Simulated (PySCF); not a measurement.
H₂P, charge -1, singlet, at a GFN2-xTB geometry; HF/def2-SVPD, IEF-PCM(water) run with PySCF.

PySCF was given this input:
```python
from pyscf import gto, scf, solvent

mol = gto.Mole()
mol.atom = '''
    P    -0.00149906    0.07431072    0.08210974
    H     0.97078349   -0.55479397   -0.60060040
    H    -0.94829753   -0.55986685   -0.63104570
'''
mol.basis = 'def2-svpd'
mol.charge = -1
mol.verbose = 4
mol.build()

mf = scf.RHF(mol)
mf = mf.PCM()
mf.with_solvent.method = 'IEF-PCM'
mf.with_solvent.eps = 78.3553
mf.kernel()
```

The log (banner, timings and long lists left out):

```
PySCF version 2.14.0

[INPUT] verbose = 4
[INPUT] num. atoms = 3
[INPUT] num. electrons = 18
[INPUT] charge = -1
[INPUT] spin (= nelec alpha-beta = 2S) = 0
[INPUT] symmetry False subgroup None
[INPUT] Mole.unit = angstrom
[INPUT] Symbol           X                Y                Z      unit          X                Y                Z       unit  Magmom
[INPUT]  1 P     -0.001499060000   0.074310720000   0.082109740000 AA   -0.002832812844   0.140426908919   0.155164920759 Bohr   0.0
[INPUT]  2 H      0.970783490000  -0.554793970000  -0.600600400000 AA    1.834514922349  -1.048408658860  -1.134970266304 Bohr   0.0
[INPUT]  3 H     -0.948297530000  -0.559866850000  -0.631045700000 AA   -1.792022616302  -1.057995012723  -1.192503545084 Bohr   0.0

nuclear repulsion = 12.0848794339167
number of shells = 18
number of NR pGTOs = 62
number of NR cGTOs = 40
basis = def2-svpd
ecp = {}

******** <class 'pyscf.solvent._attach_solvent.PCMRHF'> ********
method = PCMRHF
initial guess = minao
damping factor = 0
level_shift factor = 0
DIIS = <class 'pyscf.scf.diis.CDIIS'>
diis_start_cycle = 1
diis_space = 8
diis_damp = 0
SCF conv_tol = 1e-09
SCF conv_tol_grad = None
SCF max_cycles = 50
direct_scf = True
direct_scf_tol = 1e-13
******** <class 'pyscf.solvent.pcm.PCM'> (In testing) ********

WARN: PCM is an experimental feature. It is still in testing.
Features and APIs may be changed in the future.

lebedev_order = 29 (302 grids per sphere)
eps = 78.3553
frozen = False
Set gradient conv threshold to 3.16228e-05
Initial guess from minao.
PCM E_diel = -0.000257996008392468
Solvent Energy = -0.000257996008392468
init E= -341.537766362204
  HOMO = -0.175665844313052  LUMO = 0.111462718157243  gap/eV = 7.81317
PCM E_diel = -0.115419219457284
Solvent Energy = -0.115419219457284
cycle= 1 E= -341.833690757997  delta_E= -0.296  |g|= 0.217  |ddm|= 1.39
  HOMO = -0.210857710210371  LUMO = 0.138876498311828  gap/eV = 9.51675
PCM E_diel = -0.110782964969988
Solvent Energy = -0.110782964969988
cycle= 2 E= -341.854625707661  delta_E= -0.0209  |g|= 0.0678  |ddm|= 0.749
  HOMO = -0.243776578737011  LUMO = 0.133976631937061  gap/eV = 10.27919
PCM E_diel = -0.111591259146411
Solvent Energy = -0.111591259146411
cycle= 3 E= -341.856233888362  delta_E= -0.00161  |g|= 0.0171  |ddm|= 0.146
  HOMO = -0.244333683631787  LUMO = 0.134430052644256  gap/eV = 10.30669
PCM E_diel = -0.111774598033513
Solvent Energy = -0.111774598033513
cycle= 4 E= -341.856542832572  delta_E= -0.000309  |g|= 0.00448  |ddm|= 0.0567
  HOMO = -0.244139985992893  LUMO = 0.134497286802574  gap/eV = 10.30324
PCM E_diel = -0.111900163003107
Solvent Energy = -0.111900163003107
cycle= 5 E= -341.856571516751  delta_E= -2.87e-05  |g|= 0.00111  |ddm|= 0.0177
  HOMO = -0.244146055243691  LUMO = 0.134513100241601  gap/eV = 10.30384
PCM E_diel = -0.111948988619831
Solvent Energy = -0.111948988619831
cycle= 6 E= -341.856573492181  delta_E= -1.98e-06  |g|= 0.000241  |ddm|= 0.00596
  HOMO = -0.244177986958793  LUMO = 0.134507221879537  gap/eV = 10.30455
PCM E_diel = -0.111957215315044
Solvent Energy = -0.111957215315044
cycle= 7 E= -341.856573579308  delta_E= -8.71e-08  |g|= 6.15e-05  |ddm|= 0.00144
  HOMO = -0.244177588079152  LUMO = 0.134508015214627  gap/eV = 10.30456
PCM E_diel = -0.111958178892699
Solvent Energy = -0.111958178892699
cycle= 8 E= -341.856573584657  delta_E= -5.35e-09  |g|= 9.96e-06  |ddm|= 0.000293
  HOMO = -0.244177715792802  LUMO = 0.134508160088913  gap/eV = 10.30457
PCM E_diel = -0.111958305332805
Solvent Energy = -0.111958305332805
cycle= 9 E= -341.856573584781  delta_E= -1.24e-10  |g|= 1.76e-06  |ddm|= 4.2e-05
  HOMO = -0.244177546469885  LUMO = 0.134508176376779  gap/eV = 10.30456
PCM E_diel = -0.111958304515711
Solvent Energy = -0.111958304515711
Extra cycle  E= -341.856573584784  delta_E= -3.41e-12  |g|= 7.7e-07  |ddm|= 6.23e-06
converged SCF energy = -341.856573584784
```
